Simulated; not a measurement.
Saddle point of CH10AlNO, singlet (CH₈AlN ([CH3][AlH2][NH3]) + H₂O → AlNH₆O ([NH3][AlH2][OH]) + CH₄; bonds formed: Al1–O8, C2–H7; bonds broken: Al1–C2, H7–O8), PBE0-D4/def2-TZVP structure:

Al1  (-0.348, 0.124, -0.332)
C2  (1.091, -1.120, -1.365)
H3  (-1.626, -0.825, -0.541)
H4  (-0.124, 1.558, -1.018)
H5  (-1.061, 1.884, 1.684)
N6  (-1.474, 1.052, 1.276)
H7  (1.297, -0.685, 0.139)
O8  (0.987, -0.230, 1.092)
H9  (0.586, -0.828, -2.296)
H10  (2.154, -0.924, -1.558)
H11  (0.957, -2.202, -1.272)
H12  (-2.366, 1.316, 0.871)
H13  (-1.659, 0.388, 2.020)
H14  (1.587, 0.493, 1.298)
(Å)

Energies are electronic, without zero-point energy. Barriers and step energies count from the start structure reached by relaxing down the imaginary mode; all methods use the PBE0-D4 structures, on which another method's saddle can fall below an end. Computed with an electronic-structure code (basis: def2-TZVPP, with def2-QZVPP for the basis limit); correlated methods freeze the cores. B3LYP uses VWN-RPA correlation. Extrapolation: Hartree–Fock as exp(−7.88 √X), correlation as X^−2.97.

```tsv
method	barrier (kJ/mol)	step energy (kJ/mol)
SPW92	68.3	-79.0
PBE-D4	85.1	-92.2
BLYP-D4	97.0	-105.2
r2SCAN-D4	85.7	-105.8
B97M-V	102.5	-109.2
PBE0-D4	93.1	-96.6
B3LYP-D4	?	-107.8
r2SCAN0-D4	?	-106.5
BHLYP-D4	112.1	-114.0
CAM-B3LYP-D4	102.7	-109.6
wB97X-V	98.9	-107.4
wB97M-V	95.5	-105.3
B2PLYP	102.3	-111.9
PBE-QIDH	?	-104.0
RPA on PBE	98.1	-109.4
HF	138.6	-132.6
MP2	95.1	-109.5
CCSD	106.5	-111.3
CCSD(T)	100.3	-107.6
```

Problem. Fill in the withheld barriers. (To be estimated.)

Solution. By the calculation: r2SCAN0-D4 92.5; B3LYP-D4 102.4; PBE-QIDH 96.8 kJ/mol. Each is the energy of the saddle less that of the start structure, by the same method.

For comparison, the barrier by CCSD(T) at an estimated basis limit (MP2 extrapolated from triple and quadruple zeta, plus CCSD(T) − MP2 in triple zeta) is 100.3 kJ/mol.

No T1 diagnostic of these runs exceeds 0.010.

Labels in which every atom is bracketed show which atoms are joined, not bond orders.

For scale, one of the runs: CCSD(T)/def2-TZVPP, 275 basis functions, launched by `dft run in.yaml --threads 8 --pin off --events-out ev --progress --plain --max-ram 19148MiB`. Time: 110 s of wall clock on 8 CPU threads of an Arm Neoverse V1; the host was shared. Peak host memory: 7.5 GiB.
